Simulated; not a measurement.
Values are calculated unless marked as measured or tabulated.
Dispersion coefficients C6 (hartree bohr^6) between ground-configuration atoms and ions, from the Casimir-Polder integral (3/pi) of alpha_A(iw) alpha_B(iw). Code: a radial shooting solver on a logarithmic mesh with Libxc functionals. Model: scalar-relativistic Kohn-Sham, LB94 model potential, spin-polarised, spherical densities, finite nucleus; open shells are filled with parallel spins first (spin-orbit coupling, left out, can overturn this in heavy ions); Fermi nuclear charge, rms radius of each element as measured or else 0.836 A^(1/3) + 0.57 fm. Response by self-consistent Sternheimer equations with the Hartree and adiabatic LDA kernel, the relativistic mass of each level held fixed and spin-orbit coupling left out. For heavy and open-shell atoms this level of theory can miss by tens of per cent.

C6,Cr,Rf,Sg,Pr+,Ne2+,Ta
Cr,366.6,,,,,
Rf,548.5,832.4,,,,
Sg,465.1,715.9,624.9,,,
Pr+,489.5,730.4,617.0,656.7,,
Ne2+,13.09,21.78,20.31,17.63,1.073,
Ta,517.1,783.4,673.1,687.2,19.96,738.5

Static polarisabilities (bohr^3): Cr ([Ar] 3d5 4s1) 50.72, Rf ([Rn] 5f14 6d2 7s2) 70.01, Sg ([Rn] 5f14 6d4 7s2) 50.82, Pr+ ([Xe] 4f3 6s1) 73.32, Ne2+ ([He] 2s2 2p4) 0.8555, Ta ([Xe] 4f14 5d3 6s2) 63.15. The combination rule 2 Ca Cb / ((alpha_b/alpha_a) Ca + (alpha_a/alpha_b) Cb) gives 18.23 for Ne2+-Rf, against 21.78 from the integral.

Run times: 6 timed runs behind this took 0.26 to 3.2 s of wall time each (median 2 s), on one thread (processor not recorded).
